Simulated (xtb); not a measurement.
xtb input:

```bash
xtb mol.xyz --gfn 2 --sp --chrg -1 --uhf 0
```
mol.xyz:
```
4

Rh     0.35507883    -0.22253564     0.37414544
B     -0.82695769     0.17328884     1.58442982
B     -0.53665604     0.43992643    -1.30290341
O     -1.14505985     0.86850343    -2.28052212
```

Task: What final total energy does it print?

Result: -10.62223 Eh (GFN2-xTB).
